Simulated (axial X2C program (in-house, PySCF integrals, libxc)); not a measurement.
## Curves of MdNC⁺ from open-shell CI on f12 s1

Calculated with an axial X2C code built on PySCF integrals: two-component X2C with atomic mean-field Coulomb and Gaunt terms, basis Md dyall-v3z, N dyall-v3z, C dyall-v3z (cores contracted in-house). Orbitals come from Hartree–Fock averaged over the configuration Md f12 s1; CI then distributes these electrons over the f, s shells of Md.

Scan along the Md–N bond with NC moving as one mass, its bond held at 1.170 Å; masses Md 258.098 u, N 14.003 u, C 12.000 u. Energies in cm⁻¹ from the lowest point; levels are followed by energy order within each Ω. Lowest level at 2.112 Å: 100% f12 s1.

```
R (Å)  (1)Ω=1/2  (1)Ω=3/2  (1)Ω=5/2  (1)Ω=7/2  (1)Ω=9/2  (2)Ω=1/2  (2)Ω=3/2  (2)Ω=5/2  (1)Ω=11/2
1.964      2076      2047      2082      2295      2799      3355      3286      3384       3744
2.038       448       439       497       719      1205      1715      1692      1827       2058
2.112         0         5        78       301       762      1253      1261      1418       1534
2.196       544       560       642       860      1289      1781      1813      1982       1981
2.281      1908      1930      2016      2226      2620      3129      3175      3347       3241
2.376      4085      4112      4200      4396      4752      5291      5345      5514       5301
2.492      7319      7349      7433      7611      7924      8506      8565      8724       8397
```

Fit the curves (1)Ω=1/2, (1)Ω=3/2, (1)Ω=5/2, (1)Ω=7/2, (1)Ω=9/2, (2)Ω=1/2, (2)Ω=3/2, (2)Ω=5/2, (1)Ω=11/2 near their minima.

From the open-shell CI curves, Te from the lowest:

```tsv
level	Te (cm⁻¹)	Re (Å)	ωe (cm⁻¹)
(1)Ω=1/2	0	2.109	480.2
(1)Ω=3/2	5	2.108	479.9
(1)Ω=5/2	76	2.107	479.3
(1)Ω=7/2	300	2.107	477.7
(1)Ω=9/2	762	2.109	474.6
(2)Ω=1/2	1254	2.110	478.9
(2)Ω=3/2	1261	2.108	478.2
(2)Ω=5/2	1417	2.107	476.7
(1)Ω=11/2	1534	2.116	470.8
```

Without dynamic correlation distances can be off by several hundredths of an Å (long for ionic bonds, short for multiple bonds) and the wavenumbers are rough.

The 9 lowest curves are shown; the next is (2)Ω=7/2, from 1886 cm⁻¹.

There is no dynamic correlation: spin–orbit spacings and, for f shells, spacings inside one term are the most reliable numbers, splittings between terms come out too wide, and energies between configurations are not reliable, so the lowest level need not be the ground state of the molecule. At most 4 roots were kept for each Ω > 0 (twice that for Ω = 0) within 2.2 eV of the lowest, so higher up levels can be missing between those listed; levels with Ω > 0 are doubly degenerate and listed once, Ω = 0 levels singly. The molecule was held linear; bending was not examined.

Run times: 9 timed runs behind this (inputs of 3 atoms) took 5.4 s to 2.6 min of wall time each (median 10 s), on one thread of Arm Neoverse N1. The hosts were shared, so the times are rough.
